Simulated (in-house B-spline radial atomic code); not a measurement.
Orbital energies and mean radii along the 95-electron series, configuration [Rn] 5f9. The effective charge is n√(-2ε), a non-relativistic measure. Computed with an all-electron radial atomic-structure program (B-spline basis): non-relativistic Hartree-Fock, average of the configuration, point nuclei.

This level leaves out relativity, spin-orbit splitting included, which matters for heavy ions.

```tsv
ion	Z	energy of 5p (Eh)	mean radius of 5p (bohr)	energy of 5f (Eh)	mean radius of 5f (bohr)	energy of 6s (Eh)	mean radius of 6s (bohr)	effective charge of 5p
Bk2+	97	-9.8786	0.72198	-1.1713	1.0953	-2.1786	1.6053	22.225
Cf3+	98	-10.837	0.70842	-1.827	1.0279	-2.7361	1.5428	23.278
Es4+	99	-11.867	0.6952	-2.5495	0.97329	-3.3391	1.485	24.359
Fm5+	100	-12.96	0.68235	-3.3333	0.92723	-3.9837	1.4317	25.456
Md6+	101	-14.113	0.66988	-4.175	0.88734	-4.6674	1.3827	26.564
No7+	102	-15.323	0.65778	-5.0718	0.85214	-5.3883	1.3376	27.679
Lr8+	103	-16.585	0.64606	-6.0216	0.82067	-6.1453	1.2958	28.797
Rf9+	104	-17.9	0.6347	-7.0229	0.79222	-6.9371	1.2571	29.917
Db10+	105	-19.265	0.6237	-8.0744	0.7663	-7.7632	1.2211	31.036
Sg11+	106	-20.679	0.61304	-9.175	0.7425	-8.6227	1.1874	32.155
```

(1) How does the screening of 5p change?

## Answers

(1) Z less the effective charge goes from 74.78 at Z = 97 to 73.84 at Z = 106.

Timing: 10 timed runs behind this took 0.09 to 0.16 s of wall time each (median 0.14 s), on one thread (processor not recorded).
